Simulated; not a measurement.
The numbers below are computed, except where a source is named.
Species: Nb2+. Configuration: [Kr] 4d3 (the NIST ground configuration). Level of theory: scalar-relativistic Kohn-Sham, PBE, spin-polarised, spherical densities, finite nucleus; open shells are filled with parallel spins first (spin-orbit coupling, left out, can overturn this in heavy ions); Fermi nuclear charge, rms radius 4.324 fm (a radial shooting solver on a logarithmic mesh with Libxc functionals).

Unscreened Slater integrals over Kohn-Sham orbitals (eV). They are taken over the spin-up orbitals.

\begin{tabular}{lr}
integral & value \\ \hline
F0(4d,4d) & 13.405 \\
F2(4d,4d) & 6.7102 \\
F4(4d,4d) & 4.3642 \\
F0(4d,4p) & 15.476 \\
F2(4d,4p) & 7.4100 \\
G1(4d,4p) & 9.0910 \\
G3(4d,4p) & 5.5200 \\
F0(4d,4s) & 15.997 \\
G2(4d,4s) & 6.3565 \\
F0(4d,3d) & 18.242 \\
F2(4d,3d) & 2.9899 \\
F4(4d,3d) & 1.2481 \\
G0(4d,3d) & 0.95010 \\
G2(4d,3d) & 1.0516 \\
G4(4d,3d) & 0.78665 \\
F0(4p,4p) & 18.925 \\
F2(4p,4p) & 9.9591 \\
F0(4p,4s) & 19.924 \\
G1(4p,4s) & 13.486 \\
F0(4p,3d) & 24.556 \\
F2(4p,3d) & 5.5390 \\
G1(4p,3d) & 1.7727 \\
G3(4p,3d) & 1.7021 \\
F0(4s,4s) & 21.123 \\
F0(4s,3d) & 26.936 \\
G2(4s,3d) & 2.1942 \\
F0(3d,3d) & 57.291 \\
F2(3d,3d) & 28.127 \\
F4(3d,3d) & 17.849 \\
\end{tabular}

Derived for the open shells (J is the average intra-shell exchange parameter used in DFT+U). 4d: Racah B = F2/49 - 5 F4/441 = 0.08746 eV, C = 35 F4/441 = 0.3464 eV, C/B = 3.96, F4/F2 = 0.650, J = (F2 + F4)/14 = 0.7910 eV.

Time and hardware: the run behind this took 0.23 s (wall time) on one thread (processor not recorded).
